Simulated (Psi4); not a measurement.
Psi4 was given this input:
```
memory 2 GB

molecule mol {
0 2
  C    -2.115472   -0.418797    0.074881
  Se   -0.554195    0.772414   -0.092372
  Se    1.138492   -0.643262    0.069978
  H    -2.072655   -0.923079    1.036731
  H    -3.009808    0.192204    0.006492
  H    -2.090800   -1.147513   -0.731129
}

set basis sto-3g
set reference uks

energy('bhhlyp')
print_variables()
```

Q: What does this run give for the dipole moment, nuclear repulsion energy, total energy?

A: 
```json
{
  "dipole_moment": "1.85 D",
  "nuclear_repulsion_energy": "410.2326 Eh",
  "total_energy": "-4789.374849 Ha"
}
```

These values belong to the state on which the SCF converged, which isn't shown to be the lowest.
